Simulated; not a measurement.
Nb, configuration [Kr] 4d4 5s1.

Calculated with a radial shooting solver on a logarithmic mesh with Libxc functionals: Dirac Kohn-Sham, PBE, spin-unpolarised, spherical densities, finite nucleus; open shells are shared between the two j in proportion to 2j + 1; Fermi nuclear charge, rms radius 4.324 fm.

Energy parts (eV):
part                       energy
total                 -103949.186
kinetic                107599.483
electron-nucleus      -251033.221
Hartree                 42719.271
exchange-correlation    -3234.719

Orbitals (lengths in bohr, moments of r in powers of bohr):
orbital	occ.	eigenvalue (eV)	<r>
1s1/2	2	-18799.35	0.03609
2s1/2	2	-2629.064	0.1577
2p1/2	2	-2412.717	0.1346
2p3/2	4	-2316.937	0.1391
3s1/2	2	-438.6843	0.4430
3p1/2	2	-357.2220	0.4386
3p3/2	4	-341.7091	0.4491
3d3/2	4	-197.8863	0.4310
3d5/2	6	-194.9985	0.4345
4s1/2	2	-58.3648	1.159
4p1/2	2	-35.9389	1.282
4p3/2	4	-33.8429	1.314
4d3/2	1.6	-3.1349	2.195
4d5/2	2.4	-2.9801	2.230
5s1/2	1	-3.9818	3.730
5p1/2	0	-1.1701	5.364
5p3/2	0	-1.0841	5.526

The highest occupied level is 4d5/2 at -2.980 eV. The electron density at the nucleus is 8.25e+04 e/bohr^3. For comparison, the ionisation energy in NIST's Atomic Spectra Database is 6.759 eV (measured). In exact Kohn-Sham theory the highest level is minus the ionisation energy, but local and semilocal functionals leave it too shallow, through self-interaction and a potential that decays too fast; potentials with the right tail come closer. The density falls to 0.001 e/bohr^3 at r = 4.83 bohr. Summed over all electrons, <r^2> = 60.20 bohr^2, which gives a Langevin (diamagnetic) susceptibility term of -47.7 x 10^-6 cm^3/mol.

Beside tabulated values, note that spin-unpolarised runs miss the spin-polarisation part of the exchange energy of open shells.

The calculation behind this took 0.19 s on one thread (processor not recorded).
